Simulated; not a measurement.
Isolated molecules relaxed with PBE0-D4/def2-TZVP; ΔE leaves out vibrations. CCSD(T)/CBS is the MP2 limit (def2-TZVPP, def2-QZVPP) plus CCSD(T) − MP2 in def2-TZVPP, frozen cores. DFT in def2-TZVPP. For Ge outer-core shells are correlated without core-valence functions, which leaves a few kJ/mol of doubt a bond. Scalar relativity is left out up to krypton. Each species was taken in one conformer, which may not be the lowest.

Reaction (redistribution): `O=[CH][Al]([OH])[SiH3]` + `F[SiH]1[O][GeH2]1` → `O=[CH][AlH][OH]` + `F[Si]1([SiH3])[O][GeH2]1`

```tsv
level	ΔE (kJ/mol)
PBE-D4	1.7
ωB97X-V	3.5
ωB97M-V	2.1
HF/def2-TZVPP	6.4
MP2/def2-TZVPP	4.1
CCSD(T)/def2-TZVPP	5.8
HF/def2-QZVPP	6.0
SCS-MP2/def2-QZVPP	3.4
```

Q: What does CCSD(T)/CBS give? (Estimate.)

A: the program gave: +3.6 kJ/mol. The listed levels differ from it by -1.9, -0.1, -1.5, 2.8, 0.5, 2.2, 2.4, -0.2 kJ/mol.

Largest T1 diagnostic among the species: 0.016.

The D4 term adds −3.1 kJ/mol with B3LYP and −1.6 kJ/mol with PBE0; it sums over pairs of atoms, weighted by their polarisabilities, and B3LYP, whose exchange is more repulsive, gets the larger term.

B3LYP here is the variant with VWN-RPA as its local correlation; programs differ in this.

CCSD(T)/CBS has its own doubt, a few kJ/mol and more with outer-core shells, so smaller differences from it don't rank the levels.

Wall-clock times of runs on species here (7 to 10 atoms): PBE-D4/def2-TZVPP single point (4 runs), 2 to 3 s each; wB97X-V/def2-TZVPP single point (4 runs), 7 to 11 s each; MP2/def2-QZVPP single point (4 runs), 13 to 24 s each; PBE0-D4/def2-TZVP vibrational analysis (3 runs), 73 s to 2.1 min each. They ran on 2 to 4 threads of Arm Neoverse V1 or Arm Neoverse V2. The hosts were shared, and the program was a development build.
